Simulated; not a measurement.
Bk V, 93 electrons, occupied as [Rn] 5f7.

Calculated with a radial shooting solver on a logarithmic mesh with Libxc functionals: scalar-relativistic Kohn-Sham, r2SCAN, spin-polarised, spherical densities, finite nucleus; open shells are filled with parallel spins first (spin-orbit coupling, left out, can overturn this in heavy ions); meta-GGA in the generalised Kohn-Sham scheme; Fermi nuclear charge, rms radius 5.82 fm (estimated from 0.836 A^(1/3) + 0.57 fm).

Energy parts (eV):
| part | energy |
|---|---|
| total | -872104.98 |
| kinetic | 1048922.49 |
| electron-nucleus | -2224833.53 |
| Hartree | 317925.72 |
| exchange-correlation | -14119.67 |

Orbitals (lengths in bohr, moments of r in powers of bohr):
1s up: occ. 1; eigenvalue (eV) -132247.7; <1/r> 135.3; <r^2> 0.0002247
1s down: occ. 1; eigenvalue (eV) -132247.7; <1/r> 135.3; <r^2> 0.0002247
2s up: occ. 1; eigenvalue (eV) -25317.90; <1/r> 31.95; <r^2> 0.003331
2s down: occ. 1; eigenvalue (eV) -25317.90; <1/r> 31.95; <r^2> 0.003331
2p up: occ. 3; eigenvalue (eV) -20634.41; <1/r> 25.86; <r^2> 0.003069
2p down: occ. 3; eigenvalue (eV) -20634.40; <1/r> 25.86; <r^2> 0.003069
3s up: occ. 1; eigenvalue (eV) -6551.285; <1/r> 11.73; <r^2> 0.02133
3s down: occ. 1; eigenvalue (eV) -6549.915; <1/r> 11.73; <r^2> 0.02133
3p up: occ. 3; eigenvalue (eV) -5263.267; <1/r> 10.03; <r^2> 0.02339
3p down: occ. 3; eigenvalue (eV) -5261.820; <1/r> 10.03; <r^2> 0.02339
3d up: occ. 5; eigenvalue (eV) -4230.995; <1/r> 9.233; <r^2> 0.01960
3d down: occ. 5; eigenvalue (eV) -4229.893; <1/r> 9.235; <r^2> 0.01959
4s up: occ. 1; eigenvalue (eV) -1762.931; <1/r> 5.129; <r^2> 0.09727
4s down: occ. 1; eigenvalue (eV) -1762.308; <1/r> 5.126; <r^2> 0.09733
4p up: occ. 3; eigenvalue (eV) -1341.659; <1/r> 4.456; <r^2> 0.1150
4p down: occ. 3; eigenvalue (eV) -1341.276; <1/r> 4.453; <r^2> 0.1151
4d up: occ. 5; eigenvalue (eV) -946.7776; <1/r> 4.019; <r^2> 0.1249
4d down: occ. 5; eigenvalue (eV) -946.2828; <1/r> 4.018; <r^2> 0.1249
4f up: occ. 7; eigenvalue (eV) -540.8321; <1/r> 3.677; <r^2> 0.1204
4f down: occ. 7; eigenvalue (eV) -539.7176; <1/r> 3.676; <r^2> 0.1203
5s up: occ. 1; eigenvalue (eV) -438.1040; <1/r> 2.336; <r^2> 0.4075
5s down: occ. 1; eigenvalue (eV) -434.3069; <1/r> 2.351; <r^2> 0.4039
5p up: occ. 3; eigenvalue (eV) -305.6801; <1/r> 2.004; <r^2> 0.5200
5p down: occ. 3; eigenvalue (eV) -300.4107; <1/r> 2.018; <r^2> 0.5152
5d up: occ. 5; eigenvalue (eV) -172.5343; <1/r> 1.686; <r^2> 0.7023
5d down: occ. 5; eigenvalue (eV) -166.1891; <1/r> 1.697; <r^2> 0.6986
5f up: occ. 7; eigenvalue (eV) -49.7846; <1/r> 1.190; <r^2> 1.429
5f down: occ. 0; eigenvalue (eV) -43.6336; <1/r> 1.168; <r^2> 1.529
6s up: occ. 1; eigenvalue (eV) -100.4589; <1/r> 1.029; <r^2> 1.862
6s down: occ. 1; eigenvalue (eV) -95.6145; <1/r> 1.004; <r^2> 1.936
6p up: occ. 3; eigenvalue (eV) -66.3930; <1/r> 0.8306; <r^2> 2.717
6p down: occ. 3; eigenvalue (eV) -63.1922; <1/r> 0.8060; <r^2> 2.845

The highest occupied level is 5f up at -49.785 eV. The spin density at the nucleus is -11.7 e/bohr^3 (1s 0.2, 2s -2.4, 3s -46.2, 4s 59.2, 5s -179.3, 6s 156.8).

Timing: the calculation behind this took 0.25 s of wall time on one thread (processor not recorded).
